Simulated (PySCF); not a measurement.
Isomers of C7H13BO2.

All values: PBE0/pcSseg-1 (PySCF) at PBE0-D3(BJ)/def2-SVP geometries, gas phase, one conformer each.

Question: Rank by LUMO energy, lowest first.
A. `[CH2:1]=[CH:2][C@@H:3]1[CH2:4][CH2:5][C@H:6]([B:7]([OH:8])[OH:9])[CH2:10]1` with C1–C2–C3–C4 -119°, C5–C6–B7–O8 150°, C6–B7–O8–H 177°, C6–B7–O9–H -177°, C2–C3–C4–C5 -149°, C3–C4–C5–C6 -2°, C4–C5–C6–B7 149°, C5–C6–C10–C3 -42°
B. `[BH:1]1[O:2][CH2:3][CH2:4][C@H:5]([CH:6]2[CH2:7][CH2:8][CH2:9]2)[O:10]1` with C4–C5–C6–C7 -173°, O10–B1–O2–C3 0°, B1–O2–C3–C4 28°, O2–C3–C4–C5 -53°, C3–C4–C5–C6 173°
C. `[CH2:1]=[CH:2][C@@H:3]1[CH2:4][CH2:5][C@@H:6]([B:7]([OH:8])[OH:9])[CH2:10]1` with C1–C2–C3–C4 -124°, C5–C6–B7–O8 -24°, C6–B7–O8–H -179°, C6–B7–O9–H -1°, C2–C3–C4–C5 -81°, C3–C4–C5–C6 -24°, C4–C5–C6–B7 -128°, C5–C6–C10–C3 25°
D. `[CH3:1][CH2:2][C@:3]12[CH2:4][C@:5]([B:6]([OH:7])[OH:8])([CH2:9]1)[CH2:10]2` with C1–C2–C3–C4 -179°, C4–C5–B6–O7 -164°, C5–B6–O7–H -179°, C5–B6–O8–H -2°

Answer: C (0.36 eV), A (0.55 eV), B (0.77 eV), D (1.11 eV).

All values together:

| SMILES | μ (D) | HOMO (eV) | LUMO (eV) | lowest IAO charge (e) | highest IAO charge (e) | lowest Hirshfeld charge (e) | highest Hirshfeld charge (e) |
| --- | --- | --- | --- | --- | --- | --- | --- |
| B1OCC[C@H](C2CCC2)O1 | 2.98 | -8.15 | 0.77 | -0.409 (O) | +0.350 (B) | -0.182 (O) | +0.204 (B) |
| C=C[C@@H]1CC[C@@H](B(O)O)C1 | 1.18 | -7.31 | 0.36 | -0.560 (O) | +0.508 (B) | -0.265 (O) | +0.244 (B) |
| C=C[C@@H]1CC[C@H](B(O)O)C1 | 2.97 | -7.09 | 0.55 | -0.546 (O) | +0.510 (B) | -0.258 (O) | +0.249 (B) |
| CC[C@]12C[C@](B(O)O)(C1)C2 | 1.31 | -7.78 | 1.11 | -0.558 (O) | +0.490 (B) | -0.266 (O) | +0.239 (B) |

Conformers: `[BH:1]1[O:2][CH2:3][CH2:4][C@H:5]([CH:6]2[CH2:7][CH2:8][CH2:9]2)[O:10]1` with C4–C5–C6–C7 -173°, O10–B1–O2–C3 0°, B1–O2–C3–C4 28°, O2–C3–C4–C5 -53°, C3–C4–C5–C6 173°; `[CH2:1]=[CH:2][C@@H:3]1[CH2:4][CH2:5][C@@H:6]([B:7]([OH:8])[OH:9])[CH2:10]1` with C1–C2–C3–C4 -124°, C5–C6–B7–O8 -24°, C6–B7–O8–H -179°, C6–B7–O9–H -1°, C2–C3–C4–C5 -81°, C3–C4–C5–C6 -24°, C4–C5–C6–B7 -128°, C5–C6–C10–C3 25°; `[CH2:1]=[CH:2][C@@H:3]1[CH2:4][CH2:5][C@H:6]([B:7]([OH:8])[OH:9])[CH2:10]1` with C1–C2–C3–C4 -119°, C5–C6–B7–O8 150°, C6–B7–O8–H 177°, C6–B7–O9–H -177°, C2–C3–C4–C5 -149°, C3–C4–C5–C6 -2°, C4–C5–C6–B7 149°, C5–C6–C10–C3 -42°; `[CH3:1][CH2:2][C@:3]12[CH2:4][C@:5]([B:6]([OH:7])[OH:8])([CH2:9]1)[CH2:10]2` with C1–C2–C3–C4 -179°, C4–C5–B6–O7 -164°, C5–B6–O7–H -179°, C5–B6–O8–H -2°.

Timing: 4 timed runs behind this (PBE0/pcSseg-1 NMR shielding; inputs of 23 atoms) needed 39 to 47 s of wall time each, on one thread of Arm Neoverse V2 (where recorded). Some hosts were shared with other jobs, which can slow a run.
